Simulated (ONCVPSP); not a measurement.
## Pseudopotential generation for Fr: ONCV, LDA (Perdew-Wang 92), fully relativistic.

Fr (Z = 87), optimised norm-conserving Vanderbilt (ONCV), made with ONCVPSP 4.0.1 (LDA (Perdew-Wang 92), fully relativistic). Core [Xe] 4f14 5d10, reference 6s2 6p6 (charge +1). Waves: 6s: rc 2.15 bohr, ncon 4, nbas 7, qcut 6.8 1/bohr, 2 projectors, debl 2.2 Ha; 6p: rc 2.40 bohr, ncon 4, nbas 9, qcut 3.8 1/bohr, 2 projectors, debl 1 Ha; d scattering state at 0.04 Ha: rc 1.95 bohr, ncon 5, nbas 9, qcut 4.1 1/bohr, 2 projectors, debl 3.5 Ha; f scattering state at 0.21 Ha: rc 2.40 bohr, ncon 3, nbas 8, qcut 4.7 1/bohr, 1 projector. Local part: polynomial inside 1.60 bohr (lpopt 5, dvloc0 1 Ha). Core correction: polynomial model core, fcfact 0.6.

Open shells are filled in proportion to 2j + 1.

All-electron outer shells of the reference configuration (LDA (PZ), scalar-relativistic, ld1.x):

| shell | level (eV) | outermost node (bohr) | outermost maximum (bohr) |
| --- | --- | --- | --- |
| 6p | -17.61 | 1.01 | 1.93 |

**Question.** Does the generator finish with these settings?

**Answer.** No. ONCVPSP 4.0.1 stopped with "ERROR pspot: first pseudo wave function has node, program will stop": the optimised pseudo-wave of the first projector has a node, so the radial equation cannot be inverted for a potential. It happened in the s channel.

Timing: the ONCVPSP run behind this lasted 0.26 s of wall time on one thread (processor not recorded).
